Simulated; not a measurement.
```yaml
crystal:
  periodic: [false, false, false]
  atoms:
    - {symbol: B, position_ang: [-0.976531, 1.676696, -0.316017]}
    - {symbol: O, position_ang: [-0.052459, 1.017821, 0.391012]}
    - {symbol: C, position_ang: [-0.118214, -0.390188, 0.627566]}
    - {symbol: Al, position_ang: [1.340124, -1.385104, -0.266457]}
    - {symbol: H, position_ang: [-1.922520, 1.087330, -0.773985]}
    - {symbol: H, position_ang: [-0.810597, 2.852620, -0.465047]}
    - {symbol: H, position_ang: [-1.099584, -0.780428, 0.319118]}
    - {symbol: H, position_ang: [-0.065654, -0.545122, 1.712335]}
    - {symbol: H, position_ang: [2.260403, -0.668891, -1.338535]}
    - {symbol: H, position_ang: [1.528132, -2.915934, 0.113010]}
basis:
  gaussian: {orbitals: def2-mTZVP}
total_charge: -2
hamiltonian: {xc: {name: PBE0}, dispersion: d3bjatm}
```

```sh
$ dft run in.yaml --threads 2 --pin off --events-out ev --progress --plain --max-ram 4352MiB
```

It prints (some lines left out):

```
Functional definition: PBE0
1025 factors; their error is unknown
mean field evaluation 1: about -10433.0029 eV, gradient 6.4e1 eV
mean field evaluation 2: about -10404.1811 eV, gradient 1.3e2 eV
mean field evaluation 4: about -10433.0216 eV, gradient 4.2e1 eV
mean field evaluation 8: about -10443.3219 eV, gradient 5.9e-1 eV
mean field evaluation 16: about -10443.3577 eV, gradient 2.5e-3 eV
mean field -10443.35765910 eV, -383.7863152098 hartree, gradient 2.2e-5 eV, S^2 0.000000; 0 other end points of the search recorded, 0 dependent functions left out
reference -10443.35769385 eV, -383.7863164868 hartree; 20, 20 occupied and 82, 82 virtual orbitals, 1025 factors
Total energy: -10443.49700956 eV, -383.7914362448 hartree
```

(1) What is wrong with this run?

Results:

(1) The charge is far from anything that the molecule holds. Self-consistency was reached. The result belongs to that input, not to the molecule as meant.
